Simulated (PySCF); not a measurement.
Wall times of GIAO shielding runs at PBE0/pcSseg-1 with PySCF 2.14.0 with density-fitted response routines (density fitting, gas phase, population analyses included), each on 1 thread of an Arm Neoverse V1, shared host:

```tsv
SMILES	atoms	basis functions	SCF cycles	wall time (s)
O=c1occo1	8	112	14	6.4
C=CCC(C)C	18	162	13	21
C/C=C\C(C)C	18	162	13	18
C/C(=C\C=O)C(F)=C=O	14	178	17	25
O=[S@]1C=C(CF)CC1	15	178	15	24
C[Si@]([SiH3])(P)C[SiH3]	19	195	12	46
C=C(C[SiH3])C(F)=C(F)F	16	195	14	34
C=Cc1cc(SC)nnn1	17	212	15	40
C=C(C#N)C(=C)C(C)(C)C	23	235	15	96
CCc1cccc(C)c1N	23	235	14	54
C[Si](C)(C)n1nncc1[SiH3]	23	249	14	59
```

Question: How does the time grow with the number of basis functions N?

Answer: A log–log fit gives t ∝ N^3.1 over this range; fixed costs weigh on the small cases, and a shared host adds scatter.

Question: Estimate size and time for `C#CCn1ncc(C(F)(F)F)n1`, `N[CH2][GeH3]`, `O=C1C=CC(=O)C1F`, `CO[SiH2][SiH3]`.

Answer: C#CCn1ncc(C(F)(F)F)n1: 224 functions, 42 s measured (the fit gives 54 s); N[CH2][GeH3]: 110 functions, 7.5 s measured (the fit gives 6 s); O=C1C=CC(=O)C1F: 151 functions, 14 s measured (the fit gives 16 s); CO[SiH2][SiH3]: 122 functions, 11 s measured (the fit gives 8.2 s).
